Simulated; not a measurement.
Results of a calculation; reference values are marked as such.
Q: Code: a radial shooting solver on a logarithmic mesh with Libxc functionals. Model: scalar-relativistic Kohn-Sham, LB94 model potential, spin-polarised, spherical densities, finite nucleus; open shells are filled with parallel spins first (spin-orbit coupling, left out, can overturn this in heavy ions); Fermi nuclear charge, rms radius of each element as measured or else 0.836 A^(1/3) + 0.57 fm. Response by self-consistent Sternheimer equations with the Hartree and adiabatic LDA kernel, the relativistic mass of each level held fixed and spin-orbit coupling left out. For heavy and open-shell atoms this level of theory can miss by tens of per cent. Rank Cm+, Xe3+, Tl+, Fe, Fr+, Po, Pa3+ (NIST ground configurations) by static dipole polarisability, largest first.

A: Cm+ 53.60, Fe 45.83, Po 42.10, Fr+ 19.90, Tl+ 17.16, Pa3+ 11.73, Xe3+ 9.321 bohr^3.

Run times: 7 timed runs behind this took 0.93 to 2.6 s of wall time each (median 2.3 s), on one thread (processor not recorded).
